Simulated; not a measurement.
The same ligand exchange along the group F, Cl, I.

Program: an electronic-structure code. Geometries: PBE0-D4/def2-TZVP. ΔE: electronic, gas phase. CCSD(T)/CBS is the MP2 limit (def2-TZVPP, def2-QZVPP) plus CCSD(T) − MP2 in def2-TZVPP, frozen cores. This one scheme is used for every species. DFT in def2-TZVPP. Elements past krypton have def2 core potentials. For I outer-core shells are correlated without core-valence functions, which leaves a few kJ/mol of doubt a bond. Each species was taken in one conformer, which may not be the lowest. Close contacts that the SMILES don't draw, and that count in the energies: I···B 2.66 Å in `BB(C)I`.

```
                             reaction  r2SCAN-D4 (kcal/mol)  B2PLYP (kcal/mol)  CCSD/CBS(def2) (kcal/mol)  CCSD(T)/CBS(def2) (kcal/mol)
  `BB(C)F` + `NCCN` → `BNCCN` + `CBF`                 -45.4              -46.4                      -44.7                         -45.4
`BB(C)Cl` + `NCCN` → `BNCCN` + `CBCl`                 -41.8              -43.4                      -41.7                         -42.2
  `BB(C)I` + `NCCN` → `BNCCN` + `CBI`                 -36.1              -39.7                      -38.5                         -37.9
```

Largest T1 diagnostic: 0.012, for `BB(C)I`.

Wall-clock times of runs on species here (7 to 14 atoms): PBE0-D4/def2-TZVPP single point (8 runs), 1.7 to 3.7 s each; PBE0-D4/def2-TZVP vibrational analysis (7 runs), 48 s to 2.2 min each. They ran on 2 to 4 threads of various AMD EPYC, Arm Neoverse and Intel Xeon processors (where recorded). Some hosts were shared, and the program was a development build.
